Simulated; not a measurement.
Mulliken charges of C$_{2}$H$_{5}$FSSi, SMILES `C=C(F)[SiH2]S` from r2SCAN/def2-TZVPP (PBE0-D4/def2-TZVP geometry).

| atom | x (Å) | y (Å) | z (Å) | charge (e) |
| --- | --- | --- | --- | --- |
| C1 | -0.930 | 0.501 | 1.556 | -0.182 |
| C2 | 0.102 | 0.238 | 0.772 | 0.109 |
| F3 | 1.332 | 0.685 | 1.124 | -0.209 |
| Si4 | 0.074 | -0.726 | -0.835 | 0.372 |
| S5 | 0.660 | 0.473 | -2.500 | -0.264 |
| H6 | -0.819 | 1.063 | 2.477 | 0.095 |
| H7 | -1.916 | 0.150 | 1.279 | 0.089 |
| H8 | 0.974 | -1.898 | -0.698 | -0.061 |
| H9 | -1.324 | -1.141 | -1.095 | -0.064 |
| H10 | 1.930 | 0.604 | -2.078 | 0.114 |

By hand: the dipole of these point charges (1 e Å = 4.8032 D).

Σ q r = (-0.248, -0.231, 0.140) e Å, of length 0.367 e Å = 1.76 D.

How does the dipole of the full density compare? (Estimate.)

Computed: (-0.131, -0.103, 0.128) e Å, 1.01 D; the point charges give 1.74 times that, at 16° from its direction.

Point charges leave out the atoms' own dipoles, such as those of lone pairs, and Mulliken's split depends on the basis, so the two needn't agree.

Wall times of runs on this molecule (10 atoms): PBE0-D4/def2-TZVPP single point, 1.1 s; PBE0-D4/def2-TZVP relaxation, 11 s; PBE0-D4/def2-TZVP vibrational analysis, 54 s. They ran on 4 threads of AMD EPYC 9R45. The hosts were shared, so the times are rough. The program was a development build.
